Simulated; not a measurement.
The numbers below are computed, except where a source is named.
Problem. Species: Lr+. Configuration: [Rn] 5f14 7s2. Code: a radial shooting solver on a logarithmic mesh with Libxc functionals. Model: scalar-relativistic Kohn-Sham, r2SCAN, spin-polarised, spherical densities, finite nucleus; meta-GGA in the generalised Kohn-Sham scheme; Fermi nuclear charge, rms radius 5.95 fm (estimated from 0.836 A^(1/3) + 0.57 fm). Some entries of the table are withheld. Estimate them.

| orbital | occ. | eigenvalue (Ry) | <r> (bohr) |
|---|---|---|---|
| 1s | 2 | -11312.63 | 0.01142 |
| 2s | 2 | -2216.976 | 0.04789 |
| 2p | 6 | -1755.844 | 0.04633 |
| 3s | 2 | -580.8907 | 0.1240 |
| 3p | 6 | -455.7203 | (1) |
| 3d | 10 | -365.4920 | 0.1202 |
| 4s | 2 | -158.4101 | 0.2657 |
| 4p | 6 | -117.6369 | 0.2913 |
| 4d | 10 | -83.07391 | 0.3010 |
| 4f | 14 | -48.85861 | 0.2898 |
| 5s | 2 | -37.57456 | 0.5373 |
| 5p | 6 | -24.47475 | 0.6115 |
| 5d | 10 | -12.44662 | 0.7026 |
| 6s | 2 | -5.90054 | 1.176 |
| 6p | 6 | -2.84981 | 1.499 |
| 5f | 14 | -1.48188 | (2) |
| 7s | 2 | (3) | 3.208 |
| 6d | 0 | -0.57885 | 2.622 |
| 7p | 0 | -0.41289 | 4.210 |

Solution. 
(1) 3p <r> (bohr): 0.1311
(2) 5f <r> (bohr): 0.9862
(3) 7s eigenvalue (Ry): -0.84730

Time and hardware: the calculation behind this took 0.47 s of wall time on one thread (processor not recorded).
